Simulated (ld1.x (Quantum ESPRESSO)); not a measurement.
Logarithmic derivatives: Tl, PAW

| Quantity | Value |
| --- | --- |
| Element | thallium |
| Generator | ld1.x (Quantum ESPRESSO) 7.5 |
| Type | PAW |
| Functional | PBE |
| Relativity | scalar-relativistic |
| Frozen core | [Xe] 4f14 5d10 |
| Valence charge | 3 |
| Reference configuration | 6s1.75 6p1.25 |
| Partial waves | 6s (bound): rcut 1.90, rcutus 2.45 bohr; 6s channel at -0.4 Ry: rcut 1.90, rcutus 2.45 bohr; 6p (bound): rcut 2.25, rcutus 2.85 bohr; 6p channel at 0.35 Ry: rcut 2.25, rcutus 2.85 bohr; 6d channel at -0.05 Ry: rcut 2.20, rcutus 2.45 bohr; 6d channel at 0.4 Ry: rcut 2.20, rcutus 2.45 bohr |
| Local potential | all-electron potential smoothed inside 1.90 bohr (lloc = -1) |
| Core correction | Bessel-smoothed model core inside 1.95 bohr |
| Augmentation charge | PSQ, radius 2.15 bohr |

The phase is arctan(r·u′/u) with u = r·R(r), unwrapped; energies in Ry, scanned from -3 to 5 Ry. A pole is an energy at which the radial function vanishes at the test radius. The pseudo phase is shifted by a multiple of π to meet the all-electron one at the reference energy, and phase errors are pseudo minus all-electron; the curves can meet again beyond the range given. Levels narrower than the energy grid can be missing from the lists of poles. Where the grid stepped over a known ghost or core level, its pole and its step of π were put in at the level’s energy.

```csv
channel,radius (bohr),reference energy (Ry),"poles, all-electron","poles, pseudo",unbroken range about the reference energy with phases within 0.05 rad,phase error 1 Ry above the reference energy (rad)
s,3.12,-0.73,-0.09,"-1.53, -0.09",above -1.5,-0.000
p,3.12,-0.19,1.16,"1.16, 2.75",below 2.4,-0.000
d,3.12,-0.05,"-1.11, 3.24","-1.18, 2.81",-1.1 to 2.8,-0.006
```

Note: ghost state, extra bound levels that the all-electron valence spectrum of the same l lacks: s at -20.8 eV (d not tested). A true bound ghost makes a file unfit for plane-wave use. Its overlap operator is not positive definite in a basis up to 400 Ry (lowest eigenvalue d -0.02), so the file is unfit for use: the generalised eigenproblem breaks down once the basis is large enough, and its test numbers describe a broken file.

Phases in the p channel:

```
E (Ry)  all-electron  pseudo
 -3.00         1.367   1.367
 -2.76         1.356   1.356
 -2.52         1.343   1.343
 -2.28         1.328   1.328
 -2.04         1.309   1.309
 -1.80         1.285   1.285
 -1.56         1.254   1.254
 -1.32         1.211   1.211
 -1.08         1.147   1.147
 -0.84         1.043   1.042
 -0.60         0.844   0.844
 -0.36         0.389   0.389
 -0.12        -0.461  -0.461
  0.12        -1.045  -1.045
  0.36        -1.296  -1.296
  0.60        -1.424  -1.424
  0.84        -1.501  -1.501
  1.08        -1.555  -1.556
  1.32        -1.598  -1.598
  1.56        -1.634  -1.636
  1.80        -1.668  -1.672
  2.04        -1.702  -1.712
  2.28        -1.739  -1.767
  2.52        -1.783  -1.925
  2.76        -1.840  -4.725
  3.00        -1.920  -4.902
  3.24        -2.048  -4.996
  3.48        -2.285  -5.113
  3.72        -2.782  -5.306
  3.96        -3.539  -5.696
  4.20        -4.041  -6.419
  4.44        -4.279  -7.047
  4.68        -4.406  -7.353
  4.92        -4.483  -7.507
```

Time and hardware: the calculation behind this took 1.6 s of wall time on one thread (processor not recorded).
